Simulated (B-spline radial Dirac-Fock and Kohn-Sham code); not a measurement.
# Energy-loss ionisation edge N3 (4p3/2) of Lu

System: atomic lutetium, configuration 1s2 2s2 2p6 3s2 3p6 3d10 4s2 4p6 4d10 4f14 5s2 5p6 5d1 6s2. The computed values come from a radial atomic solver: the first Born approximation with generalised oscillator strengths from a Dirac-Hartree-Slater potential (longitudinal and transverse terms; continuum final states only, so no white lines or fine structure). The edge is taken at 359.2 eV (tabulated value).

Edge shape dσ/dE in barn per eV:

```
E − edge (eV)  100 kV, 5 mrad  120 kV, 5 mrad  200 kV, 100 mrad
            1            12.5            12.6              28.4
            3            11.9            12.0              27.5
            6            11.4            11.5              27.0
           10            11.0            11.1              26.9
           15            10.7            10.8              27.0
           20            10.4            10.5              26.9
           30            9.70            9.84              25.8
           40            9.06            9.22              24.4
           50            8.52            8.68              23.1
           65            7.81            7.99              21.3
           80            7.18            7.37              19.9
          100            6.43            6.63              18.4
          125            5.61            5.82              17.0
          150            4.92            5.13              15.9
          200            3.81            4.02              14.3
          250            2.98            3.17              13.0
          300            2.35            2.52              11.7
```

For the first setting the maximum lies 1 eV above the edge. The intensity 300 eV above the edge is 19 % of the maximum.
